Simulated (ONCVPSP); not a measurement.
## Varying the ONCV potential for plutonium (Pu)

Base potential:

```json
{
  "Element": "plutonium (Pu)",
  "Generator": "ONCVPSP 4.0.1",
  "Type": "optimised norm-conserving Vanderbilt (ONCV)",
  "Functional": "LDA (Perdew-Wang 92)",
  "Relativity": "non-relativistic",
  "Frozen core": "[Xe] 4f14 5d10",
  "Valence charge": "16",
  "Reference configuration": "5f6 6s2 6p6 (charge +2)",
  "Partial waves": "6s: rc 2.95 bohr, ncon 4, nbas 7, qcut 3.6 1/bohr, 2 projectors, debl 3.5 Ha; 6p: rc 1.85 bohr, ncon 3, nbas 8, qcut 3.8 1/bohr, 2 projectors, debl 1.5 Ha; d scattering state at 0.17 Ha: rc 2.50 bohr, ncon 3, nbas 6, qcut 4.6 1/bohr, 3 projectors, debl 1.6 Ha; 5f: rc 1.25 bohr, ncon 3, nbas 8, qcut 9.8 1/bohr, 2 projectors, debl 0.7 Ha",
  "Local potential": "polynomial inside 1.00 bohr (lpopt 5, dvloc0 3 Ha)",
  "Core correction": "polynomial model core, fcfact 0.4"
}
```

In the s channel the program set the typed energies aside and used -1.743, 0.050 Ha. In the d channel the program set the typed energies aside and used 0.050, 1.650, 3.250 Ha. In the f channel the program set the typed energies aside and used -0.759, 0.250 Ha.

All-electron outer shells of the reference configuration (LDA (PZ), non-relativistic, ld1.x):

```csv
shell,level (eV),outermost node (bohr),outermost maximum (bohr)
6p,-33.29,0.90,1.64
5f,-20.64,0.41,0.95
```

Cutoffs, loose and tight: the cutoffs (Ha) at which the residual kinetic energy of the hardest occupied pseudo-wave falls to 1 and 0.1 mHa per electron. They do not see the model core or the augmentation charge, which bear on the density cutoff. Test errors are all-electron minus pseudo excitation energies from the reference, over the configurations 5f6 6s2 6p6 7s2; 5f6 6s2 6p6 7s1; 5f5 6s2 6p6; 5f6 6s2 6p6 6d0.5 7s1.5. A dash means not determined; rows that change the core or the reference have their own tests. The largest error is taken over the tests solved by every variant that gives reliable tests at all: 5f5 6s2 6p6; 5f6 6s2 6p6 7s1; 5f6 6s2 6p6 7s2.

A true bound ghost makes a file unfit for plane-wave use even where its test errors are small: the radial tests pick states by their node count and pass the ghost by.

```tsv
change	outcome	cutoff, loose	cutoff, tight	bound ghosts	GHOST(+) flags above zero	largest test error (meV)
base	generated, projector energies reset by the program	50 Ha	186 Ha	s, p	s, d	+9.6
all radii but the core radius scaled by about 1.30 (s 3.82, p 2.40, d 3.24, f 1.62 bohr); local potential polynomial inside 1.30 bohr (lpopt 5, dvloc0 3 Ha)	generated, projector energies reset by the program	40 Ha	44 Ha	s	p	+111
```

(1) What comes out with this change to the base: all radii but the core radius scaled by about 1.22 (s 3.60, p 2.26, d 3.06, f 1.52 bohr); local potential polynomial inside 1.22 bohr (lpopt 5, dvloc0 3 Ha)?

(2) What comes out with this change to the base: all radii but the core radius scaled by about 0.81 (s 2.38, p 1.50, d 2.02, f 1.02 bohr); local potential polynomial inside 0.80 bohr (lpopt 5, dvloc0 3 Ha)?

(3) What comes out with this change to the base: all radii but the core radius scaled by about 0.87 (s 2.58, p 1.62, d 2.18, f 1.10 bohr); local potential polynomial inside 0.88 bohr (lpopt 5, dvloc0 3 Ha)?

## Answers

(1) outcome: generated, projector energies reset by the program; cutoff, loose: 41 Ha; cutoff, tight: 46 Ha; bound ghosts: s; GHOST(+) flags above zero: p, d; largest test error (meV): +88.

(2) outcome: generated, projector energies reset by the program; cutoff, loose: 247 Ha; cutoff, tight: 386 Ha; bound ghosts: s, p; GHOST(+) flags above zero: f; largest test error (meV): -38.

(3) outcome: generated, projector energies reset by the program; cutoff, loose: 154 Ha; cutoff, tight: 304 Ha; bound ghosts: s, p; GHOST(+) flags above zero: s, d; largest test error (meV): -38.

Reading the sweep of the scale of all radii but the core radius (base = 1) (base included, trends over the rows without a ghost): Bound ghosts are found at 0.81, 0.87, 1, 1.22, 1.3. Every judged row has one, so this setting neither creates nor removes them.

Timing: 5 timed runs behind this took 6.8 to 7.9 s of wall time each (median 7.3 s), on one thread (processor not recorded).
